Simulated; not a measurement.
Series: octahedral metal halide clusters. Isolated molecules, 0 K electronic values unless said otherwise. Each species was relaxed from one start; no search for lower structures was made at this level. Multiplicities of some members were assumed. In the def2 sets, heavy atoms carry core potentials.

Calculation: PBE0-D3(BJ)/def2-SVPD // PBE-D3(BJ)/def2-SVP.

```csv
species,HOMO (eV),LUMO (eV)
[Mo6Br14]2-,-1.61,–
[W6Br14]2-,-1.35,–
[Nb6Cl12(H2O)6]2+,-11.02,-8.68
[Ta6Cl12(H2O)6]2+,-10.73,___
[Re6Se8(H2O)6]2+,___,-8.04
```

### Question
Fill in the missing entries.

### Answer

- [Ta6Cl12(H2O)6]2+, LUMO (eV): -8.12
- [Re6Se8(H2O)6]2+, HOMO (eV): -11.98
